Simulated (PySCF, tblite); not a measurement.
Isomers of C7H8ClO2P, one GFN2-xTB conformer each. Single-point energies are computed at PBE0/pcSseg-1 (PySCF, gas phase, no added dispersion term), electronic only.

| SMILES | GFN2-xTB relative energy (kJ/mol) |
| --- | --- |
| CCc1oc(C(C)=O)c(Cl)p1 | 250.4 |
| C[P@@](=O)(O)c1ccc(Cl)cc1 | 0.0 |

Conformers: `[CH3:1][CH2:2][c:3]1[o:4][c:5]([C:6]([CH3:7])=[O:8])[c:9]([Cl:10])[p:11]1` with C1–C2–C3–O4 176°, O4–C5–C6–C7 0°; `[CH3:1][P@@:2](=[O:3])([OH:4])[c:5]1[cH:6][cH:7][c:8]([Cl:9])[cH:10][cH:11]1` with C1–P2–O4–H -138°, C1–P2–C5–C6 115°.

Task: What does PBE0/pcSseg-1 give for the same structures?

Result: 
```tsv
SMILES	PBE0/pcSseg-1 E (Eh)	PBE0/pcSseg-1 (kJ/mol)	GFN2-xTB (kJ/mol)	point group
C[P@@](=O)(O)c1ccc(Cl)cc1	-1222.78184	0.0	0.0	C1
CCc1oc(C(C)=O)c(Cl)p1	-1222.69820	219.6	250.4	near Cs
```

Both levels put the same isomer lowest. As drawn, the lower has an O–H bond and a P=O bond, which the higher lacks; the higher has a C=O bond, which the lower lacks.

Task: Which frontier levels, dipoles and rotational constants go with these structures?

Result: 
```tsv
SMILES	HOMO (eV, PBE0/pcSseg-1)	LUMO (eV)	dipole (D)	A, B, C (MHz)
C[P@@](=O)(O)c1ccc(Cl)cc1	-7.57	-1.21	2.18	2402, 385.8, 363.2
CCc1oc(C(C)=O)c(Cl)p1	-7.17	-1.88	4.91	1259, 626.0, 421.5
```

Task: What happens when harmonic zero-point energies from GFN2-xTB frequencies are added?

Result: 
```csv
SMILES,ZPE (kJ/mol),electronic (kJ/mol),with ZPE (kJ/mol)
C[P@@](=O)(O)c1ccc(Cl)cc1,349.6,0.0,0.0
CCc1oc(C(C)=O)c(Cl)p1,354.9,219.6,224.9
```

The zero-point energies span 5.3 kJ/mol. The order is unchanged.

Cost: of two of the runs behind this (PBE0/pcSseg-1 NMR shielding; inputs of 19 atoms), the shorter took 2.5 min of wall time and the longer 2.9 min, on one thread (processor not recorded).
